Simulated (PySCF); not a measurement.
**How methods differ on the ionisation energy of Db⁹⁴⁺**

Db⁹⁴⁺ [Ne] 3s1 (2S) → Db⁹⁵⁺ [Ne] (1S), as a difference of total energies. Calculation: PySCF 2.14, in an even-tempered Gaussian basis (16 s from 40 bohr⁻², ratio 2.5; 13 p from 52 bohr⁻², ratio 2.5; 4 d from 180 bohr⁻², ratio 2.7; 4 f from 280 bohr⁻², ratio 2.7); scalar relativity by spin-free X2C-1e. Correlated levels: outer shells: 1s2 frozen; virtual orbitals above 40 to 60 times the deepest correlated orbital energy dropped. The calculations carry no spin-orbit coupling.

```tsv
method	ionisation energy (eV)
UHF	17124.4
LDA	17128.9
PBE	17141.1
PBE0	17137.0
r2SCAN	17124.2
revPBE	17139.4
BHandHLYP	17133.5
MP2 (outer shells)	17125.4
SCS-MP2 (outer shells)	17125.2
```

Breit and QED terms and the two-electron picture change are absent.

For comparison: 17100 ± 400 eV (theoretical estimate listed by NIST; NIST Atomic Spectra Database, ionization energies).
